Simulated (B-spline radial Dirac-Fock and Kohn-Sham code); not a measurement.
**L-shell conversion coefficients of U against transition energy**

The computed values come from a radial atomic solver: a Dirac-Hartree-Slater potential of the neutral atom with a Latter tail (no hole, which puts coefficients of high multipoles low close above an edge), finite nucleus with surface currents. Subshells within 1 keV of threshold and pair formation are left out.

```
energy (keV)        E1        E2        E4        E5       M2        M3
        24.8      3.65      8430  1.29e+07  1.26e+08    29700  5.01e+06
        26.9      2.97      5640  8.70e+06  9.94e+07    20200  2.95e+06
          50     0.590       271    250000  3.73e+06     1140     56800
        94.9     0.109      12.7      4780     54600     67.8      1250
         100    0.0952      9.93      3460     38300     54.3       926
         103    0.0881      8.65      2880     31300     47.9       784
         117    0.0632      4.80      1310     13200     28.1       386
         159    0.0288      1.20       202      1680     8.07      74.7
         200    0.0162     0.443      51.6       368     3.29      23.3
         213    0.0139     0.339      35.7       244     2.59      17.1
         372   0.00375    0.0380      1.60      7.58    0.345      1.33
         500   0.00199    0.0139     0.361      1.41    0.128     0.396
         623   0.00127   0.00713     0.130     0.441   0.0637     0.171
         624   0.00127   0.00709     0.129     0.438   0.0633     0.170
         688   0.00105   0.00538    0.0843     0.269   0.0469     0.119
         690   0.00104   0.00534    0.0833     0.265   0.0465     0.117
         755  0.000876   0.00419    0.0570     0.172   0.0354    0.0852
        1000  0.000521   0.00207    0.0192    0.0489   0.0155    0.0328
        1060  0.000469   0.00181    0.0155    0.0384   0.0131    0.0272
        1530  0.000247  0.000809   0.00470   0.00965  0.00478   0.00880
        1780  0.000191  0.000593   0.00303   0.00582  0.00320   0.00568
        2000  0.000157  0.000468   0.00220   0.00404  0.00235   0.00410
        2110  0.000144  0.000421   0.00190   0.00344  0.00205   0.00354
```

Q: How fast do they fall between 1780 and 2110 keV?

A: As powers of the energy: E1 E^-1.67, E2 E^-2.01, E4 E^-2.73, E5 E^-3.10, M2 E^-2.61, M3 E^-2.79. Within one type (E or M) the higher multipoles fall faster.
